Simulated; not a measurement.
Ideal-gas functions of `[CH3][Sn]([OH])([Cl])[Cl]` at 400 K and 1 bar, from a frequency run at PBE0-D4/def2-TZVP.

Molar mass 221.66 g/mol, point group Cs (symmetry number 1), electronic degeneracy 1, moments of inertia 262.262, 336.384, 411.932 u Å². Harmonic wavenumbers (cm⁻¹, unscaled): 37, 95, 107, 127, 141, 157, 198, 369, 378, 555, 646, 786, 790, 869, 1230, 1444, 1446, 3081, 3188, 3192, 3885.

Use S(trans) = R[1.5 ln M + 2.5 ln T − 1.1517]; rotational temperatures θ = 24.2544 K / I; S(rot) = R[ln(√π/σ · √(T³/θAθBθC)) + 1.5]; for each mode x = 1.438777 ν̃/T, S = R[x/(eˣ − 1) − ln(1 − e⁻ˣ)] and H = RT x/(eˣ − 1); 1 cm⁻¹ = 0.0119627 kJ/mol; R = 8.31446 J/(mol·K).

**Question.** By hand: the entropy, in J/(mol·K).

**Answer.** Translation 182.3. Rotation: θ = 0.0925, 0.0721, 0.0589 K, giving 124.6. Vibration, mode by mode: 25.09, 17.28, 16.30, 14.90, 14.05, 13.18, 11.31, 6.55, 6.37, 3.82, 2.95, 1.99, 1.96, 1.57, 0.55, 0.29, 0.29, 0.00, 0.00, 0.00, 0.00, in all 138.4. Electronic 0.0. Sum 445.3 J/(mol·K).

**Question.** By hand: H − E and G − E in kJ/mol, counted from the electronic energy.

**Answer.** Zero-point energy ½ × 22721 × 0.0119627 = 135.9; thermal vibration 25.6; translation, rotation and pV give 4 RT = 13.3. H − E = 174.8 kJ/mol, and G − E = 174.8 − 400 × 445.3/1000 = -3.3 kJ/mol.

Vibration gives 31 % of the entropy, 87.6 J/(mol·K) of it from the modes under 150 cm⁻¹: soft modes count most, and the harmonic formula is weakest for them. The sum counts one conformer and one mirror image; others add a mixing term.

Wall-clock times of runs on this molecule (9 atoms): PBE0-D4/def2-TZVP relaxation, 30 s; PBE0-D4/def2-TZVP vibrational analysis, 2.9 min. They ran on 4 threads (processor not recorded). The program was a development build.
